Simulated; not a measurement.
Calculated with an electronic-structure code (gas phase, PBE0-D4/def2-TZVP geometries, no zero-point term in ΔE). CBS: MP2 limit from def2 TZ/QZ plus the TZ coupled-cluster correction, frozen cores. This one scheme is used for every species. DFT in def2-TZVPP. One conformer a species, not always the lowest.

Reaction (redistribution): `O[Si](O)(O)CF` + `C[O][AlH][NH2]` → `N[Si](O)(O)O` + `C[O][AlH][CH2]F`

Is it downhill or uphill in electronic energy at CCSD(T)/CBS, and by how much? (Estimate.)

Computed: Uphill: ΔE = +7.1 kcal/mol.

What do these levels give: PBE-D4, r2SCAN-D4, B2PLYP, PBE, HF/def2-TZVPP, SCS-MP2/def2-QZVPP? (Estimate.)

Computed: PBE-D4 6.9, r2SCAN-D4 7.4, B2PLYP 7.2, PBE 7.0, HF/def2-TZVPP 6.8, SCS-MP2/def2-QZVPP 7.4 kcal/mol.

Largest T1 diagnostic among the species: 0.012.

Wall-clock times of runs on species here: CCSD(T)/def2-TZVPP single point (4 runs), 11 s to 5.7 min each. They ran on 2 to 4 threads of various AMD EPYC and Arm Neoverse processors (where recorded), plus one NVIDIA H100 GPU for one of the runs. Some shared hosts and GPUs; development build.
